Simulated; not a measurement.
Results of a calculation; reference values are marked as such.
All-electron atom: No III in [Rn] 5f14 (the NIST ground configuration).

Level of theory: scalar-relativistic Kohn-Sham, PBEsol, spin-unpolarised, spherical densities, point nucleus; hard spherical wall at 6 bohr (a radial shooting solver on a logarithmic mesh with Libxc functionals).

Energy parts (eV):
part                       energy
total                  -995483.44
kinetic                1238899.13
electron-nucleus      -2582492.10
Hartree                 363446.20
exchange-correlation    -15336.68

Orbitals (lengths in bohr, moments of r in powers of bohr; r(max) is where P^2 peaks):
orbital  occ.  eigenvalue (eV)   <1/r>       <r^4>      <r^2>    r(max)
1s          2        -150443.2   151.4   1.094e-07  0.0001915  0.006598
2s          2        -29321.07   35.67  0.00001418   0.002824   0.04073
2p          6        -23265.28   27.62  0.00001474   0.002707   0.03613
3s          2        -7644.409   12.95   0.0005002    0.01818    0.1164
3p          6        -6004.511   10.75   0.0006592    0.02052    0.1221
3d         10        -4821.632   9.831   0.0005180    0.01727    0.1004
4s          2        -2067.045   5.674    0.009623    0.08217    0.2580
4p          6        -1534.844   4.812     0.01433    0.09946    0.2816
4d         10        -1084.133   4.336     0.01753     0.1074    0.2840
4f         14        -634.0674   3.996     0.01739     0.1006    0.2420
5s          2        -488.9454   2.638      0.1532     0.3315    0.5226
5p          6        -317.3201   2.218      0.2666     0.4332    0.5884
5d         10        -161.5403   1.865      0.5107     0.5828    0.6545
6s          2         -79.3432   1.107       3.799      1.619     1.094
6p          6         -40.8209  0.8321       11.19      2.711     1.351
5f         14         -20.9293   1.284       4.087      1.354    0.7853
7s          0         -15.6378  0.4188       121.9      9.592     2.746
6d          0         -12.6339  0.5000       73.24      6.953     2.047
7p          0          -8.2323  0.3592       209.1      12.95     3.493

The highest occupied level is 5f at -20.929 eV. The pressure on the wall is 0.0540 GPa.

Time and hardware: the calculation behind this took 0.2 s of wall time on one thread (processor not recorded).
